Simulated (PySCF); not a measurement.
This script is equivalent to a calculation on Cf⁹⁴⁺ (californium, charge +94).

```python
from pyscf import gto, scf, dft, mp, cc
mol = gto.M(atom="Cf 0 0 0", charge=94, spin=0, symmetry="D2h",
            basis=gto.etbs([(0, 17, 91, 2.2), (1, 8, 140, 2.4), (2, 5, 410, 2.4), (3, 5, 620, 2.4), (4, 4, 930, 2.4)]))
mf = scf.UHF(mol)
mf.irrep_nelec = {'Ag': (2, 2)}
mf.kernel()
```

Task: What total energy does it give?

Result: -11851.83760 hartree (calculated).

Task: Which occupied shell lies highest, and where?

Result: 2s, at -31217.9 eV.

A non-relativistic calculation at this Z misses sizeable relativistic shifts.
